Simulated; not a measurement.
Reactions of CH6FNSi, SMILES `N[SiH2]CF`.

Calculated with an electronic-structure code (gas phase, PBE0-D4/def2-TZVP geometries, no zero-point term in ΔE). CBS: MP2 limit from def2 TZ/QZ plus the TZ coupled-cluster correction, frozen cores. This one scheme is used for every species. DFT in def2-TZVPP. B3LYP here is the variant with VWN-RPA as its local correlation; programs differ in this. One conformer a species, not always the lowest.

| reaction | PBE-D4 (kJ/mol) | PBE0-D4 (kJ/mol) | B3LYP-D4 (kJ/mol) |
| --- | --- | --- | --- |
| `N[SiH2]CF` + H₂S → `N[SiH2]S` + `CF` | -81 | -84 | -80 |
| `N[SiH2]CF` + `CF` → `FC[SiH2]CF` + NH₃ | 57 | 62 | 66 |
| `N[SiH2]CF` + H–F → `N[SiH2]F` + `CF` | -161 | -166 | -176 |
| `N[SiH2]CF` + HCl → `N[SiH2]CCl` + H–F | -39 | -42 | -35 |
| `N[SiH2]CF` + `BO` → `BO[SiH2]N` + `CF` | -107 | -114 | -122 |
| `N[SiH2]CF` + `C=C(C)Cl` → `C/C(Cl)=C/CF` + `N[SiH3]` | 9 | 8 | 10 |
| `N[SiH2]CF` + `CB(O)O` → `CB(O)OCF` + `N[SiH3]` | 24 | 22 | 22 |
| `N[SiH2]CF` + H–F → `FC[SiH2]F` + NH₃ | -79 | -78 | -85 |
| `N[SiH2]CF` + CH₃NH₂ → `CN[SiH2]N` + `CF` | -73 | -77 | -81 |

Task: Give the CCSD(T)/CBS values in the same order. (Estimate.)

Result: Computed: -83, 67, -173, -48, -124, 9, 25, -81, -82 kJ/mol.

Largest T1 diagnostic: 0.014, for `BO`.

Wall-clock times of runs on species here (2 to 12 atoms): PBE-D4/def2-TZVPP single point (20 runs), 0.2 to 3.6 s each; PBE0-D4/def2-TZVP vibrational analysis (19 runs), 1.2 s to 5.8 min each. They ran on 2 to 4 threads of various AMD EPYC, Arm Neoverse and Intel Xeon processors (where recorded). Some hosts were shared with other jobs. The program was a development build.
